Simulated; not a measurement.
Gas-phase electronic energies from the program, PBE0-D4/def2-TZVP geometries. CCSD(T)/CBS is the MP2 limit (def2-TZVPP, def2-QZVPP) plus CCSD(T) − MP2 in def2-TZVPP, frozen cores. Functionals use def2-TZVPP. For Se outer-core shells are correlated without core-valence functions, which leaves a few kJ/mol of doubt a bond. Scalar relativity is left out up to krypton. One conformer a species, not always the lowest.

`[SiH3][SiH]1OC[SiH2]1` + `[NH2][AlH][SeH]` → `[SiH3][NH][AlH][SeH]` + `C1O[SiH2][SiH2]1`  (cleavage of the Si–Si bond)

`[SiH3][SiH]1OC[SiH2]1`:

Z-matrix (Å, degrees):
```
Si
Si 1 2.342
H 1 1.488 2 111.8
H 1 1.490 2 108.6 3 -119.9
H 1 1.488 2 110.2 3 121.1
O 2 1.680 1 113.0 3 -64.4
Si 2 2.326 1 120.8 3 -156.5
H 2 1.493 1 109.1 3 60.7
C 6 1.445 2 106.8 1 -120.1
H 7 1.488 2 120.0 1 2.8
H 7 1.488 2 121.4 1 -139.4
H 9 1.094 6 109.5 2 -119.9
H 9 1.094 6 109.6 2 121.8
```

`[NH2][AlH][SeH]`:

```xyz
7

N    -1.072   -0.220   -0.998
Al    0.284   -0.298    0.124
Se    0.804    1.628    1.314
H    -1.647    0.588   -1.172
H    -1.380   -0.995   -1.563
H     1.105   -1.633    0.303
H     1.906    0.930    1.991
```

`[SiH3][NH][AlH][SeH]`:

```xyz
10

Si   -1.731   -0.252    0.043
N    -0.276   -0.213   -0.886
Al    1.390    0.138   -0.368
Se    1.743    0.615    1.870
H    -2.728    0.748   -0.431
H    -1.363    0.061    1.448
H    -2.389   -1.587    0.000
H    -0.395   -0.418   -1.870
H     2.568    0.119   -1.417
H     3.180    0.788    1.610
```

`C1O[SiH2][SiH2]1`:

Cartesian coordinates in Å:
```
C -0.541 1.018 0.471
O -1.011 0.568 -0.820
Si -0.127 -0.798 -1.211
Si 0.811 -0.300 0.855
H -0.159 2.040 0.384
H -1.374 1.027 1.180
H 0.657 -0.624 -2.465
H -0.990 -1.999 -1.386
H 0.538 -1.159 2.039
H 2.198 0.227 0.952
```

(1) Is it downhill or uphill in electronic energy at CCSD(T)/CBS, and by how much? (Best estimate.)

(2) What do these levels give: PBE-D4, ωB97X-V, r2SCAN, PBE0, HF/def2-TZVPP, MP2/def2-TZVPP, SCS-MP2/def2-TZVPP, CCSD/def2-TZVPP, CCSD(T)/def2-TZVPP, MP2/def2-QZVPP, HF/CBS(def2), CCSD/CBS(def2)? (Estimate.)

Largest T1 diagnostic among the species: 0.014.

## Answers

(1) Computed: Downhill: ΔE = -52.7 kJ/mol.

(2) The calculation gave: PBE-D4 -31.4, ωB97X-V -50.1, r2SCAN -44.8, PBE0 -37.7, HF/def2-TZVPP -67.0, MP2/def2-TZVPP -60.9, SCS-MP2/def2-TZVPP -63.3, CCSD/def2-TZVPP -55.5, CCSD(T)/def2-TZVPP -53.7, MP2/def2-QZVPP -60.7, HF/CBS(def2) -68.5, CCSD/CBS(def2) -54.4 kJ/mol.

From PBE to PBE0 (25 % exact exchange), in def2-TZVPP and without D4, ΔE moves by −7.1 kJ/mol. In def2-TZVPP, CCSD(T) changes the Hartree–Fock value by +13.3 kJ/mol (the triples alone add +1.8 kJ/mol) and MP2 changes it by +6.2 kJ/mol.

Wall times of runs on species here (7 to 13 atoms): PBE-D4/def2-TZVPP single point (4 runs), 1.6 to 5 s each; PBE0-D4/def2-TZVPP single point (4 runs), 2.1 to 7 s each; wB97X-V/def2-TZVPP single point (4 runs), 4.6 to 14 s each; PBE0-D4/def2-TZVP relaxation (4 runs), 17 to 49 s each; CCSD(T)/def2-TZVPP single point (4 runs), 39 s to 4.7 min each; PBE0-D4/def2-TZVP vibrational analysis (3 runs), 73 s to 3.1 min each. They ran on 2 to 4 threads of various Arm Neoverse and Intel Xeon processors (where recorded). Some hosts were shared, and the program was a development build.
